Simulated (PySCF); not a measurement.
# Dipole response of Np⁷⁹⁺ (neptunium, charge +79)

[Ne] 3s2 3p2, high-spin 3P determinant. Calculation: PySCF 2.14, in an uncontracted even-tempered set (16 s from 28 bohr⁻², ratio 2.5; 13 p from 37 bohr⁻², ratio 2.5; 4 d from 140 bohr⁻², ratio 2.7; 4 f from 210 bohr⁻², ratio 2.7); the spin-free X2C one-electron Hamiltonian (Gaussian nucleus). Coupled (time-dependent) response in atomic units; α is the mean over directions.

```csv
method,mean α (bohr³),"α xx, yy, zz",C₆ (like pair),S(−4)
UHF,0.0005439,"0.0007022, 0.0004648, 0.0004648",1.100e-05,2.824e-07
PBE0,0.0005401,"0.0006978, 0.0004613, 0.0004613",1.088e-05,2.787e-07
```

S(−4) is the Cauchy moment in α(ω) = α(0) + S(−4) ω² + …

Spin-orbit coupling is absent.

α(iu) at UHF:

```
u (hartree)  α(iu) (bohr³)
          0      0.0005439
       5.00      0.0005369
       10.0      0.0005172
       20.0      0.0004523
       30.0      0.0003769
       40.0      0.0003086
       50.0      0.0002533
       75.0      0.0001636
        100      0.0001163
        150      7.229e-05
        250      4.196e-05
```

A single London oscillator, α(iu) = α/(1 + u²/ω²), gives C₆ = (3/4) ω α². Matching the computed C₆ needs ω = 4 × 1.100e-05 / (3 × 0.0005439²) = 49.6 hartree.

For an ion, C₆ is the dispersion term alone; charge-induced terms of lower order in 1/R come first.

The components differ because the open shell of this determinant is not spherical; for a pure term their mean is the scalar polarisability.

Spin-orbit coupling is strong in this species (close to jj coupling), so the high-spin LS determinant is a model state, not a physical level.
